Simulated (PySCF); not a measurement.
Isomers of C5H9ClSi2, mass 159.993 u with the commonest isotopes. Method: PBE0-D3(BJ)/def2-SVP geometry optimisation, gas phase in PySCF. One conformer each, none proved a minimum here; rigid rotors.

Task: Order these by radius of gyration √(Σ m r²/M), largest first.
A. `[CH:1]#[C:2][Si@:3]1([Cl:4])[CH2:5][CH2:6][CH2:7][SiH2:8]1` with C2–Si3–C5–C6 -91°, Si3–C5–C6–C7 -53°, C5–C6–C7–Si8 53°, C6–C7–Si8–Si3 -26°
B. `[CH3:1][C:2]#[C:3][SiH2:4]/[C:5]([Cl:6])=[CH:7]\[SiH3:8]` with C3–Si4–C5–Cl6 179°
C. `[CH3:1][C:2]#[C:3][SiH2:4]/[C:5]([Cl:6])=[CH:7]/[SiH3:8]` with C3–Si4–C5–Cl6 -179°
D. `[Cl:1][CH2:2][SiH:3]1[CH:4]=[CH:5][SiH2:6][CH:7]=[CH:8]1` with Cl1–C2–Si3–C4 60°, C2–Si3–C4–C5 -102°, C4–C5–Si6–C7 -12°, C5–Si6–C7–C8 12°, C2–Si3–C8–C7 102°
E. `[CH:1]#[C:2][C@@H:3]1[SiH2:4][CH2:5][Si@@H:6]1[CH2:7][Cl:8]` with C5–Si6–C7–Cl8 65°, C2–C3–Si4–C5 -138°, C3–Si4–C5–Si6 16°, Si4–C5–Si6–C7 94°, C2–C3–Si6–C5 139°
F. `[SiH3:1][CH2:2][Si:3]1([Cl:4])[CH:5]=[CH:6][CH:7]=[CH:8]1` with Si1–C2–Si3–Cl4 -65°

Result: C (2.721 Å), B (2.552 Å), E (2.330 Å), F (2.237 Å), A (2.203 Å), D (2.122 Å).

Task: Order these by rotational constant C, smallest first.
A. `[Cl:1][CH2:2][SiH:3]1[CH:4]=[CH:5][SiH2:6][CH:7]=[CH:8]1` with Cl1–C2–Si3–C4 60°, C2–Si3–C4–C5 -102°, C4–C5–Si6–C7 -12°, C5–Si6–C7–C8 12°, C2–Si3–C8–C7 102°
B. `[CH3:1][C:2]#[C:3][SiH2:4]/[C:5]([Cl:6])=[CH:7]\[SiH3:8]` with C3–Si4–C5–Cl6 179°
C. `[SiH3:1][CH2:2][Si:3]1([Cl:4])[CH:5]=[CH:6][CH:7]=[CH:8]1` with Si1–C2–Si3–Cl4 -65°
D. `[CH:1]#[C:2][Si@:3]1([Cl:4])[CH2:5][CH2:6][CH2:7][SiH2:8]1` with C2–Si3–C5–C6 -91°, Si3–C5–C6–C7 -53°, C5–C6–C7–Si8 53°, C6–C7–Si8–Si3 -26°
E. `[CH:1]#[C:2][C@@H:3]1[SiH2:4][CH2:5][Si@@H:6]1[CH2:7][Cl:8]` with C5–Si6–C7–Cl8 65°, C2–C3–Si4–C5 -138°, C3–Si4–C5–Si6 16°, Si4–C5–Si6–C7 94°, C2–C3–Si6–C5 139°
F. `[CH3:1][C:2]#[C:3][SiH2:4]/[C:5]([Cl:6])=[CH:7]/[SiH3:8]` with C3–Si4–C5–Cl6 -179°

Result: F (429.5 MHz), B (488.4 MHz), E (623.6 MHz), C (705.7 MHz), D (783.9 MHz), A (870.0 MHz).

Task: Order these by out-of-plane moment Σ m c² = (Ia + Ib − Ic)/2, smallest first.
A. `[CH3:1][C:2]#[C:3][SiH2:4]/[C:5]([Cl:6])=[CH:7]\[SiH3:8]` with C3–Si4–C5–Cl6 179°
B. `[Cl:1][CH2:2][SiH:3]1[CH:4]=[CH:5][SiH2:6][CH:7]=[CH:8]1` with Cl1–C2–Si3–C4 60°, C2–Si3–C4–C5 -102°, C4–C5–Si6–C7 -12°, C5–Si6–C7–C8 12°, C2–Si3–C8–C7 102°
C. `[CH:1]#[C:2][C@@H:3]1[SiH2:4][CH2:5][Si@@H:6]1[CH2:7][Cl:8]` with C5–Si6–C7–Cl8 65°, C2–C3–Si4–C5 -138°, C3–Si4–C5–Si6 16°, Si4–C5–Si6–C7 94°, C2–C3–Si6–C5 139°
D. `[CH:1]#[C:2][Si@:3]1([Cl:4])[CH2:5][CH2:6][CH2:7][SiH2:8]1` with C2–Si3–C5–C6 -91°, Si3–C5–C6–C7 -53°, C5–C6–C7–Si8 53°, C6–C7–Si8–Si3 -26°
E. `[SiH3:1][CH2:2][Si:3]1([Cl:4])[CH:5]=[CH:6][CH:7]=[CH:8]1` with Si1–C2–Si3–Cl4 -65°

Result: A (7.68 u·Å²), C (57.90 u·Å²), E (84.27 u·Å²), D (131.68 u·Å²), B (139.68 u·Å²).

```
                      SMILES  point group  Ia (u·Å²)  Ib (u·Å²)  Ic (u·Å²)      κ  μa (D)  μb (D)  μc (D)
     C#C[Si@]1(Cl)CCC[SiH2]1           C1     359.06     548.97     644.68  -0.56    1.64    1.41    0.61
   CC#C[SiH2]/C(Cl)=C\[SiH3]            –     290.88     759.16    1034.67  -0.72    2.75    0.32    0.04
   CC#C[SiH2]/C(Cl)=C/[SiH3]            –     309.81     881.99    1176.62  -0.76    2.79    1.41    0.01
     [SiH3]C[Si]1(Cl)C=CC=C1           C1     304.97     579.75     716.17  -0.65    0.96    1.81    0.93
      ClC[SiH]1C=C[SiH2]C=C1           Cs     312.53     547.72     580.90  -0.86    0.38    1.45    0.01
C#C[C@@H]1[SiH2]C[Si@@H]1CCl           C1     306.83     619.44     810.45  -0.62    0.83    0.62    0.31
```

Cost: 6 timed runs behind this (PBE0-D3(BJ)/def2-SVP geometry optimisation; inputs of 17 atoms) took 82 s to 5.1 min of wall time each (median 2.2 min), on one thread of Arm Neoverse N1 or Arm Neoverse V2. The hosts were shared with other jobs, which can slow a run.
